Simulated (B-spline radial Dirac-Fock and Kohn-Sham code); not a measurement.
Method: ΔSCF Dirac-Fock with Breit, self-energy and vacuum polarisation, finite nucleus, configuration average. Computed with a radial atomic solver. Free atoms and ions in their tabulated ground configurations, energies from the vacuum level.

**Question.** Order these levels by binding energy, lowest first.
A. Po⁶⁺ 5p3/2
B. Tb 4d5/2
C. As 3s
D. Se 3p1/2
E. Co⁵⁺ 3p1/2
F. S⁺ 2s

**Answer.** B (156.8 eV), E (164.6 eV), D (178.5 eV), A (185.5 eV), C (217.1 eV), F (250.9 eV).
